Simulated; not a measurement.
Geometry optimisation, UKS B3LYP-D4/STO-3G.

Input:

```yaml
crystal:
  periodic: [false, false, false]
  atoms:
    - { symbol: S, position_ang: [0.0255, 2.4177, 0.7733] }
    - { symbol: S, position_ang: [1.2596, 1.5518, -0.556] }
    - { symbol: Si, position_ang: [0.936, -0.4789, -0.0419] }
    - { symbol: C, position_ang: [-0.6886, -1.0818, 0.0528] }
    - { symbol: O, position_ang: [-0.0333, -1.1529, -1.1803] }
    - { symbol: H, position_ang: [-1.1608, 2.401, 0.0506] }
    - { symbol: H, position_ang: [2.1778, -1.3645, 0.1012] }
    - { symbol: H, position_ang: [-0.8819, -1.997, 0.5914] }
    - { symbol: H, position_ang: [-1.5458, -0.3417, 0.1918] }
magnetization:
  spin_polarized: true
basis:
  gaussian: { orbitals: STO-3G }
hamiltonian:
  xc: b3lyp
  dispersion: d4
relax:
  f_tol: 0.02
  max_steps: 40
```

Command:

```bash
$ dft run input.yaml --threads 1 --pin off --max-ram 2048MiB --backend cpu --events-out ev --progress --plain --runs-dir out
```

Q: Where does it end, and by what steps?

A: It converged. Limits of this set-up: minimal basis. After 21 steps the energy has fallen by 0.961 eV; H6 moved furthest, 0.97 Å.

```tsv
step	energy less start (eV)	largest force component (eV/Å)	accepted
0	0.0000	6.031	yes
1	-0.7475	2.275	yes
2	-0.8567	0.665	yes
3	-0.8310	1.053	no
4	-0.8908	0.315	yes
5	-0.9013	0.049	yes
6	-0.9028	0.154	yes
7	-0.9185	0.079	yes
8	-0.8983	0.958	no
9	-0.9299	0.100	yes
10	-0.9376	0.276	yes
11	-0.9367	0.425	no
12	-0.9450	0.143	yes
13	-0.9502	0.082	yes
14	-0.9500	0.306	no
15	-0.9543	0.072	yes
16	-0.9569	0.109	yes
17	-0.9586	0.152	yes
18	-0.9592	0.194	yes
19	-0.9606	0.065	yes
20	-0.9609	0.022	yes
21	-0.9609	0.010	yes
```

```xyz
9
Properties=species:S:1:pos:R:3
S -0.472 2.370 0.556
S 1.462 1.564 0.247
Si 0.954 -0.472 -0.150
C -0.645 -1.201 0.300
O -0.429 -0.803 -1.145
H -0.702 2.687 -0.755
H 2.128 -1.297 -0.351
H -0.785 -2.285 0.460
H -1.421 -0.610 0.820
```

Whether the end is a true minimum wasn't checked by a vibrational analysis.

The run took 81 s on 1 CPU thread of a shared host.
